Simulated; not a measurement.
The numbers below are computed, except where a source is named.
All-electron atom: Md+ in [Hg] 5f13 6p4 7s1 7p2 (not the ground configuration).

Level of theory: scalar-relativistic Kohn-Sham, SCAN, spin-polarised, spherical densities, finite nucleus; open shells are filled with parallel spins first (spin-orbit coupling, left out, can overturn this in heavy ions); meta-GGA in the generalised Kohn-Sham scheme; Fermi nuclear charge, rms radius 5.89 fm (estimated from 0.836 A^(1/3) + 0.57 fm) (a radial shooting solver on a logarithmic mesh with Libxc functionals).

Energy parts (eV):
| part | energy |
|---|---|
| total | -969029.92 |
| kinetic | 1190719.81 |
| electron-nucleus | -2498669.39 |
| Hartree | 354202.14 |
| exchange-correlation | -15282.48 |

Orbitals (lengths in bohr, moments of r in powers of bohr):
| orbital | occ. | eigenvalue (eV) | <1/r> |
|---|---|---|---|
| 1s up | 1 | -146377.7 | 146.7 |
| 1s down | 1 | -146377.6 | 146.7 |
| 2s up | 1 | -28457.45 | 34.69 |
| 2s down | 1 | -28457.34 | 34.69 |
| 2p up | 3 | -22764.10 | 27.28 |
| 2p down | 3 | -22763.96 | 27.28 |
| 3s up | 1 | -7422.358 | 12.65 |
| 3s down | 1 | -7422.141 | 12.65 |
| 3p up | 3 | -5870.265 | 10.61 |
| 3p down | 3 | -5870.022 | 10.61 |
| 3d up | 5 | -4710.379 | 9.709 |
| 3d down | 5 | -4710.134 | 9.709 |
| 4s up | 1 | -2010.743 | 5.539 |
| 4s down | 1 | -2010.508 | 5.539 |
| 4p up | 3 | -1504.576 | 4.746 |
| 4p down | 3 | -1504.376 | 4.745 |
| 4d up | 5 | -1060.449 | 4.275 |
| 4d down | 5 | -1060.190 | 4.275 |
| 4f up | 7 | -615.5266 | 3.931 |
| 4f down | 7 | -615.1738 | 3.932 |
| 5s up | 1 | -477.8919 | 2.560 |
| 5s down | 1 | -477.3672 | 2.559 |
| 5p up | 3 | -315.8294 | 2.174 |
| 5p down | 3 | -315.4277 | 2.172 |
| 5d up | 5 | -162.9220 | 1.830 |
| 5d down | 5 | -162.3812 | 1.830 |
| 6s up | 1 | -80.9761 | 1.079 |
| 6s down | 1 | -80.5329 | 1.085 |
| 6p up | 3 | -44.0811 | 0.8359 |
| 6p down | 1 | -42.5640 | 0.8511 |
| 5f up | 7 | -24.7846 | 1.270 |
| 5f down | 6 | -23.4090 | 1.281 |
| 7s up | 1 | -15.4026 | 0.4119 |
| 7p up | 2 | -8.7314 | 0.3125 |

The highest occupied level is 7p up at -8.731 eV. Summed over all electrons, <r^2> = 89.85 bohr^2, which gives a Langevin (diamagnetic) susceptibility term of -71.2 x 10^-6 cm^3/mol. The electron density at the nucleus is 1.495e+07 e/bohr^3 (large components only).

Empty levels of this run are not shown, since the potential may be unsettled where no density lies.

The calculation behind this took 0.41 s (wall time) on one thread (processor not recorded).
